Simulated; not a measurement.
CH3BBrFO (`BOC(F)Br`) at its PBE0-D4/def2-TZVP geometry, where that method's forces vanish. Total charge 0; spin multiplicity 1.

| atom | x (Å) | y (Å) | z (Å) |
| --- | --- | --- | --- |
| B1 | -0.736 | -1.164 | 0.298 |
| O2 | 0.426 | -0.466 | 0.367 |
| C3 | 0.507 | 0.825 | -0.076 |
| F4 | 1.085 | 1.565 | 0.878 |
| Br5 | 1.603 | 0.912 | -1.685 |
| H6 | -1.714 | -0.638 | -0.151 |
| H7 | -0.705 | -2.283 | 0.704 |
| H8 | -0.466 | 1.248 | -0.335 |

Problem. For each bond, give half the difference of the two atoms' forces along it (eV/Å; positive pushes the atoms apart) under PBE-D4, r2SCAN-D4, B3LYP-D4, ωB97M-V in def2-TZVPP. (An estimate is asked.)

Solution. Computed: 
```csv
bond,length (Å),PBE-D4,r2SCAN-D4,B3LYP-D4,ωB97M-V
B1–O2,1.357,0.17,0.12,0.04,0.13
B1–H6,1.198,-0.01,-0.07,-0.09,-0.12
B1–H7,1.190,0.00,-0.08,-0.15,-0.16
O2–C3,1.368,0.38,0.20,0.19,0.21
C3–F4,1.339,0.51,0.22,0.32,0.25
C3–Br5,1.949,0.18,0.19,0.23,-0.12
C3–H8,1.091,-0.04,-0.18,-0.24,-0.22
```

B3LYP here is the variant with VWN-RPA as its local correlation; programs differ in this.

Wall times of runs on this molecule (8 atoms): PBE-D4/def2-TZVPP single point, 1.7 s; B3LYP-D4/def2-TZVPP single point, 3.2 s; wB97M-V/def2-TZVPP single point, 8 s; PBE0-D4/def2-TZVP vibrational analysis, 87 s. They ran on 4 threads of Arm Neoverse V2. The hosts were shared, so the times are rough. The program was a development build.
